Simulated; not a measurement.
```yaml
crystal:
  periodic: [true, true, true]
  atoms:
    - {symbol: C, position_ang: [-0.724996, 1.044685, -0.407000]}
    - {symbol: Sn, position_ang: [0.050529, -0.304050, 1.071328]}
    - {symbol: C, position_ang: [1.700629, -1.262940, 0.130695]}
    - {symbol: N, position_ang: [2.643478, -1.731165, -0.343004]}
    - {symbol: H, position_ang: [0.044790, 1.764526, -0.679099]}
    - {symbol: H, position_ang: [-1.596696, 1.563986, -0.012202]}
    - {symbol: H, position_ang: [-1.005552, 0.456591, -1.282204]}
    - {symbol: H, position_ang: [-1.020082, -1.588732, 1.465685]}
basis:
  gaussian: {orbitals: def2-SVP, nuclear_model: gaussian}
magnetization: {spin_polarized: true, initial_magnetization: 1}
hamiltonian: {xc: {name: PBE}, pseudopotentials: {relativity: scalar}}
output: {forces: true}
```

```sh
$ dft run in.yaml --threads 4 --pin off --events-out ev --progress --plain --max-ram 10444MiB
```

Shortened log:

```
Error: YAML parse error: error: line 2 column 3: crystal: missing field `lattice` (a structure is typed as `lattice` and `atoms`, a molecule's as `atoms` in Å alone, or read from a run's directory, `checkpoint`)
 --> <input>:2:3
1 | crystal:
2 |   periodic: [true, true, true]
3 |   atoms:
4 |     - {symbol: C, position_ang: [-0.724996, 1.044685, -0.407000]}
```

In this input the molecule is marked periodic without a cell. The program refused the input.
